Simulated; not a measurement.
Geometry (Å), basis def2-TZVPD:
```xyz
2

Ga     0.00000     0.00000    -1.36955
Ga     0.00000     0.00000     1.36955
```

Output of a run of the program:

```
Functional definition: B2PLYP
integrals: 0.09 GiB planned
689 factors; integrals over basis functions are off by at most 7.6e-4 eV
mean field: 0.64 GiB planned
mean field evaluation 1: about -104731.1840 eV, gradient 7.3e0 eV
mean field evaluation 2: about -104731.1932 eV, gradient 7.3e0 eV
mean field evaluation 4: about -104731.3525 eV, gradient 8.9e-1 eV
mean field evaluation 8: about -104731.3584 eV, gradient 1.0e-2 eV
mean field evaluation 16: about -104731.3584 eV, gradient 4.7e-6 eV
mean field evaluation 32: about -104731.2203 eV, gradient 1.7e0 eV
mean field -104731.35842554 eV, -3848.8064326740 hartree, gradient 4.8e-6 eV, S^2 2.011003; 4 other end points of the search recorded, 0 dependent functions left out
28 core orbitals not correlated
reference -104731.35854104 eV, -3848.8064369189 hartree; 4, 2 occupied and 76, 78 virtual orbitals, 689 factors
second order -3.06969181 eV of doubles, -0.00000000 eV of singles
Total energy: -104732.18735783 eV, -3848.8368953740 hartree
```

Q: Write an input that produces this run.

A: This is not unique; one that fits is 
Input:
```yaml
crystal:
  periodic: [false, false, false]
  atoms:
    - {symbol: Ga, position_ang: [-0.00000000, -0.00000000, -1.36955424]}
    - {symbol: Ga, position_ang: [0.00000000, 0.00000000, 1.36955424]}
basis:
  gaussian:
    orbitals: def2-TZVPD
hamiltonian:
  xc: {name: B2PLYP}
magnetization: {spin_polarized: true, initial_magnetization: 2}
correlation: {electrons: outside_noble_gas}
```
